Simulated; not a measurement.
`CS[CH2][ZnH]` + NH₃ → `N[CH2][ZnH]` + CH₃SH  (substitution at a C–S bond)

Isolated molecules relaxed with PBE0-D4/def2-TZVP; ΔE leaves out vibrations. CCSD(T)/CBS is the MP2 limit (def2-TZVPP, def2-QZVPP) plus CCSD(T) − MP2 in def2-TZVPP, frozen cores. This one scheme is used for every species. Functionals use def2-TZVPP. B3LYP here is the variant with VWN-RPA as its local correlation; programs differ in this. Scalar relativity is left out up to krypton. Each species was taken in one conformer, which may not be the lowest.

```
       level  ΔE (kJ/mol)
       B3LYP         47.2
HF/CBS(def2)         43.1
```

What does CCSD(T)/CBS give? (Best estimate.)

Computed: +60.6 kJ/mol. The listed levels differ from it by -13.4, -17.5 kJ/mol.

What do rigid-rotor, harmonic-oscillator terms from PBE0-D4/def2-TZVP frequencies (298.15 K, 1 bar) make of the CCSD(T)/CBS value? (Best estimate.)

The calculation gave: ΔZPE = +0.4 kJ/mol, ΔH = +58.3 kJ/mol, ΔS = 10 J/(mol·K), ΔG = +55.2 kJ/mol.

Largest T1 diagnostic among the species: 0.014.

Leaving LDA and LC-ωPBE aside and taking each functional with its dispersion term where it has one, the values, not all of them listed here, spread over 10.1 kJ/mol, from CAM-B3LYP-D4 to r2SCAN-D4. In def2-TZVPP, CCSD(T) changes the Hartree–Fock value by +12.8 kJ/mol (the triples alone add +3.5 kJ/mol) and MP2 changes it by +19.8 kJ/mol.

CCSD(T)/CBS has its own doubt, a few kJ/mol, so smaller differences from it don't rank the levels.

Wall times of runs on species here (4 to 10 atoms): LC-wPBE/def2-TZVPP single point (4 runs), 0.4 to 2.8 s each; PBE0-D4/def2-TZVPP single point (4 runs), 0.35 to 3.3 s each; r2SCAN-D4/def2-TZVPP single point (4 runs), 0.65 to 5.5 s each; PBE0-D4/def2-TZVP vibrational analysis (4 runs), 7.5 s to 1.8 min each. They ran on 2 to 4 threads of various AMD EPYC, Arm Neoverse and Intel Xeon processors (where recorded). Some hosts were shared, and the program was a development build.
